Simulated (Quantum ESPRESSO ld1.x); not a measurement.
Results of a calculation; reference values are marked as such.
Cm2+, 94 electrons, occupied as [Rn] 5f8.

Level of theory: scalar-relativistic Kohn-Sham, relativistic LDA (MacDonald-Vosko exchange, VWN5 correlation), spin-unpolarised, spherical densities, point nucleus (ld1.x of Quantum ESPRESSO 7.5).

Energy parts (eV):
total: -847179.7
kinetic: 1013084.8
electron-nucleus: -2161217.9
Hartree: 312407.3
exchange-correlation: -11453.9

Orbitals (lengths in bohr, moments of r in powers of bohr; r(90%) holds 90 % of the orbital's charge):
orbital  occ.  eigenvalue (eV)  r(90%)       <r^4>
1s          2          -127989  0.0239   1.576e-07
2s          2         -24353.9  0.0844  0.00002113
2p          6         -19933.4  0.0832  0.00002011
3s          2         -6246.96   0.204   0.0007424
3p          6         -5031.70   0.216   0.0009145
3d         10         -4049.89   0.203   0.0007071
4s          2         -1640.13   0.428     0.01466
4p          6         -1243.55   0.468     0.02080
4d         10         -869.427   0.496     0.02567
4f         14         -479.770   0.505     0.02744
5s          2         -381.206   0.866      0.2487
5p          6         -255.435   0.986      0.4164
5d         10         -130.058    1.17      0.8269
6s          2         -66.5247    1.93       6.142
6p          6         -37.3236    2.47       16.07
5f          8         -17.2200    2.07       9.015

The highest occupied level is 5f at -17.220 eV. Summed over all electrons, <r^2> = 55.57 bohr^2, which gives a Langevin (diamagnetic) susceptibility term of -44 x 10^-6 cm^3/mol. The density falls to 0.001 e/bohr^3 at r = 3.65 bohr.

Run time: the calculation behind this needed 0.89 s of wall time on one thread (processor not recorded).
